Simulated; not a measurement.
The astatine anion At-, [Rn], held by a Watson sphere: a shell of charge +1.22 at radius R that stands for the Madelung well of a crystal (potential energy -1.22/R inside, -1.22/r outside, in hartree with lengths in bohr). Calculated with a radial shooting solver on a logarithmic mesh with Libxc functionals: scalar-relativistic Kohn-Sham, PBE, spin-polarised, spherical densities, point nucleus. Response by self-consistent Sternheimer equations with the Hartree and adiabatic LDA kernel, the relativistic mass of each level held fixed and spin-orbit coupling left out. The sphere does not respond.

R (bohr)  e(5d) (eV)  e(6s) (eV)  e(6p) (eV)  <r> 6p (bohr)  sum of <r^2> (bohr^2)  X-ray form factor at sin(theta)/lambda = 0.1 1/angstrom  alpha (bohr^3)
2.93         -40.483     -20.914      -8.629          2.644                  84.80                                                   80.737           43.32
3.62         -39.707     -19.920      -7.794          2.726                  88.24                                                   80.614           52.50
3.71         -39.612     -19.804      -7.685          2.735                  88.62                                                   80.601           53.74
4.7          -38.624     -18.673      -6.565          2.806                  91.90                                                   80.508           66.87
4.75         -38.577     -18.623      -6.514          2.808                  92.03                                                   80.505           67.49
4.98         -38.367     -18.397      -6.283          2.818                  92.56                                                   80.492           70.27
5.25         -38.130     -18.146      -6.027          2.829                  93.11                                                   80.481           73.37
6.65         -37.082     -17.066      -4.926          2.861                  94.95                                                   80.450           86.32

Run times: 8 timed runs behind this needed 0.51 to 0.56 s of wall time each (median 0.55 s), on one thread (processor not recorded).
